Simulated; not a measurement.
All-electron atom: Rg in [Rn] 5f13 6d10 7p2 (a chosen configuration; the ground configuration is not known). Calculated with a radial shooting solver on a logarithmic mesh with Libxc functionals: scalar-relativistic Kohn-Sham, LDA (Slater exchange, Perdew-Wang correlation), spin-unpolarised, spherical densities, finite nucleus; Fermi nuclear charge, rms radius 6.05 fm (estimated from 0.836 A^(1/3) + 0.57 fm).

Unscreened Slater integrals over Kohn-Sham orbitals (cm^-1).

| integral | value |
|---|---|
| F0(7p,7p) | 51169 |
| F2(7p,7p) | 27040 |
| F0(7p,6d) | 64009 |
| F2(7p,6d) | 20204 |
| G1(7p,6d) | 9943.7 |
| G3(7p,6d) | 7512.4 |
| F0(7p,6p) | 66039 |
| F2(7p,6p) | 13144 |
| G0(7p,6p) | 1847.9 |
| G2(7p,6p) | 2554.4 |
| F0(7p,5f) | 67613 |
| F2(7p,5f) | 7401.4 |
| G2(7p,5f) | 1511.2 |
| G4(7p,5f) | 1375.0 |
| F0(6d,6d) | 116240 |
| F2(6d,6d) | 61355 |
| F4(6d,6d) | 40977 |
| F0(6d,6p) | 134350 |
| F2(6d,6p) | 65380 |
| G1(6d,6p) | 73003 |
| G3(6d,6p) | 45982 |
| F0(6d,5f) | 146380 |
| F2(6d,5f) | 43194 |
| F4(6d,5f) | 21408 |
| G1(6d,5f) | 14172 |
| G3(6d,5f) | 12921 |
| G5(6d,5f) | 10491 |
| F0(6p,6p) | 167550 |
| F2(6p,6p) | 91765 |
| F0(6p,5f) | 196510 |
| F2(6p,5f) | 79589 |
| G2(6p,5f) | 37726 |
| G4(6p,5f) | 30285 |
| F0(5f,5f) | 274550 |
| F2(5f,5f) | 140210 |
| F4(5f,5f) | 93669 |
| F6(5f,5f) | 69698 |

Derived for the open shells (J is the average intra-shell exchange parameter used in DFT+U). 5f: F4/F2 = 0.668, F6/F2 = 0.497, J = (286 F2 + 195 F4 + 250 F6)/6435 = 11780 cm^-1. 7p: J = F2/5 = 5408 cm^-1.

Run time: the run behind this needed 0.2 s on one thread (processor not recorded).
